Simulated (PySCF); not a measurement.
**Md⁷¹⁺: ionisation energy**

Md⁷¹⁺ [Ar] 3d10 4s2 → Md⁷²⁺ [Ar] 3d10 4s1 [4s1/2^1, M_J = 1/2], as a difference of total energies. Computed with PySCF 2.14 in an even-tempered Gaussian basis (15 s from 15 bohr⁻², ratio 2.8; 14 p from 19 bohr⁻², ratio 2.8; 8 d from 34 bohr⁻², ratio 2.8; 4 f from 75 bohr⁻², ratio 3), with the two-component X2C-1e Hamiltonian. Correlated levels: [Ne] frozen; the 76 highest virtual spinors dropped. "Screened" scales the spin-orbit matrix elements by Boettger's factors to mimic the two-electron term; Breit and QED terms are absent.

```
                    method  ionisation energy (eV)
           GHF (spin-free)                  5904.5
          GMP2 (spin-free)                  5907.1
 GHF (screened spin-orbit)                  5901.9
GMP2 (screened spin-orbit)                  5905.0
```

Problem. How much does correlation contribute at GMP2 (screened spin-orbit)?

Solution. 5905.0 − (5901.9) = 3.1 eV, measured against GHF (screened spin-orbit).

Breit and QED terms and the two-electron picture change are absent.

For comparison: 5930 ± 60 eV (theoretical estimate listed by NIST; NIST Atomic Spectra Database, ionization energies).
